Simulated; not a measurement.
A geometry optimisation was started from the structure below. [HO2]− (intended: bonds O1–O2, O2–H3), bond O1-O2 stretched by 0.5 A.

```xyz
3

O      1.3333    -0.4175     0.0290
O     -0.3516     0.5725    -0.0031
H     -0.9817    -0.1550    -0.0260
```
Charge -1, spin multiplicity 1.

The numbers are results of PBE-D3(BJ)/def2-TZVPD, restricted as run, not measurements.

After 7 energy evaluations the energy has fallen by 21.3 kcal/mol and the intended bonds are there. Against the start: Newly counted as bonds: O1–O2 (1.95 → 1.52 Å). The end point (Cs): minimum.

Final geometry:
```xyz
3

O      1.0623    -0.3163     0.0233
O     -0.2055     0.5197     0.0000
H     -0.8568    -0.2034    -0.0234
```

Bonds are judged by distance (1.2 times the sum of covalent radii, 1.32 for bridging hydrogen, 1.5 where pieces are held stiffly; atoms across a flat four-ring of two O, N, S or halogen bridges, and doubly bridged s-block atoms, are not joined).
